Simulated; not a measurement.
Reactions of CH₆FNO₂Si, SMILES `NCO[SiH](O)F`.

Program: an electronic-structure code. Geometries: PBE0-D4/def2-TZVP. ΔE: electronic, gas phase. CCSD(T)/CBS adds triple-zeta CCSD(T) − MP2 to the extrapolated MP2 energy (def2 sets, frozen cores). This one scheme is used for every species, atoms too. DFT in def2-TZVPP. Open shells (•) are unrestricted, without spin–orbit coupling. Spin–orbit coupling would lower the free atoms: a little for C, F, O, Si. Elements past krypton have def2 core potentials. For In, Te outer-core shells are correlated without core-valence functions, so the limit isn't a true one: a few kJ/mol of doubt a bond, and 10 to 20 or more in all where bonds break to atoms. Each species was taken in one conformer, which may not be the lowest.

| reaction | CCSD(T)/CBS(def2) (kJ/mol) |
| --- | --- |
| `NCO[SiH](O)F` + `B[Te]C` → `C[Te][SiH](O)F` + `BOCN` | 1 |
| `NCO[SiH](O)F` + `PS` → `NCSP` + `O[SiH](O)F` | ? |
| `NCO[SiH](O)F` + `[OH][InH2]` → `NC[O][InH2]` + `O[SiH](O)F` | ? |
| `NCO[SiH](O)F` + H₂ → `CO[SiH](O)F` + NH₃ | -65 |
| `NCO[SiH](O)F` → `OC(O)(F)N[SiH3]` | 366 |
| `NCO[SiH](O)F` + `CO[SiH2]Cl` → `CO[SiH](O)F` + `NCO[SiH2]Cl` | -3 |
| `NCO[SiH](O)F` → `NC(O)(F)[SiH2]O` | 329 |
| `NCO[SiH](O)F` → C• + F• + 6 H• + N• + 2 O• + Si• | 4733 |
| `NCO[SiH](O)F` → `NC(O)(O)[SiH2]F` | 293 |
| `NCO[SiH](O)F` → `NC(O)(F)O[SiH3]` | ? |

Question: Fill in the missing values. (An estimate is asked.)

Answer: the program gave: `NCO[SiH](O)F` + `PS` → `NCSP` + `O[SiH](O)F`: -33.1 kJ/mol; `NCO[SiH](O)F` + `[OH][InH2]` → `NC[O][InH2]` + `O[SiH](O)F`: -3.1 kJ/mol; `NCO[SiH](O)F` → `NC(O)(F)O[SiH3]`: +325.7 kJ/mol.

Largest T1 diagnostic: 0.017, for `[OH][InH2]`.

Wall times of runs on species here (2 to 12 atoms): PBE0-D4/def2-TZVPP single point (18 runs), 0.05 to 8.5 s each on 2 to 4 threads; CCSD(T)/def2-TZVPP single point (18 runs), 0.1 s to 8.2 min each on 2 to 4 threads, plus one NVIDIA H100 GPU for one of the runs. They ran on various AMD EPYC, Arm Neoverse and Intel Xeon processors (where recorded). Some hosts and some GPUs were shared with other jobs. The program was a development build.
